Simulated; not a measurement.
Results of a calculation; reference values are marked as such.
All-electron atom: the seaborgium ion Sg3+ in [Rn] 5f14 6d3 (the NIST ground configuration). Level of theory: scalar-relativistic Kohn-Sham, r2SCAN, spin-polarised, spherical densities, finite nucleus; open shells are filled with parallel spins first (spin-orbit coupling, left out, can overturn this in heavy ions); meta-GGA in the generalised Kohn-Sham scheme; Fermi nuclear charge, rms radius 5.97 fm (estimated from 0.836 A^(1/3) + 0.57 fm) (a radial shooting solver on a logarithmic mesh with Libxc functionals).

Normalised radial functions P(r) = r R(r), r in bohr:

```
   r/bohr * 6s down, o 6p up, + 6p down (the largest magnitude, 1.17, reaches the edge; | marks zero, & curves that meet)
0.0005511                             & *
 0.000747                             & *
 0.001004                             &  *
 0.001361                             &  *
 0.001845                             &   *
   0.0025                             &   *
 0.003388                             |&  *
 0.004555                             |&  *
 0.006173                             |& *
 0.008367                             | &
  0.01134                             *  &
  0.01524                           * |   &
  0.02066                        *    |    &
    0.028                       *     |   o+
  0.03795                         *   |  &
  0.05143                            &|*
  0.06915                        &    |     *
  0.09371                       &     |       *
    0.127                           & *
   0.1721                    *        |     &
   0.2314                    *        |       o+
   0.3136                             &     *
   0.4251                 +o          |              *
   0.5761                    &        | *
   0.7807         *                   |       &
     1.05  *                          |                     &
    1.423           *                 |                     &
    1.928                      *      |            &
    2.613                            *|   +o
    3.513                             *&
    4.761                             &
    6.453                             &
```

6s down: eigenvalue -119.61 eV, 5 radial nodes at r = 0.0116, 0.0497, 0.129, 0.280, 0.591 bohr, <r> = 1.08 bohr, 90 % of the charge inside 1.53 bohr. 6p up: eigenvalue -69.878 eV, 4 radial nodes at r = 0.0490, 0.139, 0.313, 0.683 bohr, <r> = 1.37 bohr, 90 % of the charge inside 1.96 bohr. 6p down: eigenvalue -67.920 eV, 4 radial nodes at r = 0.0490, 0.139, 0.313, 0.683 bohr, <r> = 1.35 bohr, 90 % of the charge inside 1.93 bohr.

Run time: the run behind this took 0.32 s on one thread (processor not recorded).
